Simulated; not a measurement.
The numbers below are computed, except where a source is named.
Ho4+, configuration [Kr] 4d10 4f9 5s2 5p5 5f1 (not the ground configuration).

Code: a radial shooting solver on a logarithmic mesh with Libxc functionals. Model: scalar-relativistic Kohn-Sham, LDA (Slater exchange, Perdew-Wang correlation), spin-unpolarised, spherical densities, finite nucleus; Fermi nuclear charge, rms radius 5.2022 fm.

Energy parts (eV):
total: -342910.03
kinetic: 370709.44
electron-nucleus: -836651.72
Hartree: 130100.54
exchange-correlation: -7068.29

Orbitals (lengths in bohr, moments of r in powers of bohr; r(max) is where P^2 peaks; r(90%) holds 90 % of the orbital's charge):
| orbital | occ. | eigenvalue (eV) | r(max) | r(90%) |
|---|---|---|---|---|
| 1s | 2 | -55500.09 | 0.01313 | 0.0376 |
| 2s | 2 | -9337.978 | 0.07468 | 0.136 |
| 2p | 6 | -8284.634 | 0.06062 | 0.127 |
| 3s | 2 | -2135.569 | 0.2115 | 0.337 |
| 3p | 6 | -1813.565 | 0.2079 | 0.343 |
| 3d | 10 | -1403.667 | 0.1695 | 0.324 |
| 4s | 2 | -472.1969 | 0.4835 | 0.744 |
| 4p | 6 | -365.8373 | 0.5049 | 0.798 |
| 4d | 10 | -221.9465 | 0.5215 | 0.889 |
| 4f | 9 | -63.9390 | 0.5129 | 1.23 |
| 5s | 2 | -104.6361 | 1.105 | 1.73 |
| 5p | 5 | -77.1958 | 1.236 | 1.99 |
| 5d | 0 | -43.3400 | 1.565 | 2.67 |
| 5f | 1 | -19.3063 | 2.937 | 4.89 |
| 6s | 0 | -36.7517 | 2.508 | 3.76 |
| 6p | 0 | -29.3725 | 2.918 | 4.35 |
| 6f | 0 | -11.2567 | 6.256 | 8.72 |

The highest occupied level is 5f at -19.306 eV. The configuration is held as typed, so some empty levels lie below it. The density falls to 0.001 e/bohr^3 at r = 4.18 bohr. Summed over all electrons, <r^2> = 40.30 bohr^2, which gives a Langevin (diamagnetic) susceptibility term of -31.9 x 10^-6 cm^3/mol. The electron density at the nucleus is 8.439e+05 e/bohr^3 (large components only).

Run time: the calculation behind this took 0.21 s (wall time) on one thread of Arm Neoverse N1. The host was shared with other jobs, which can slow a run.
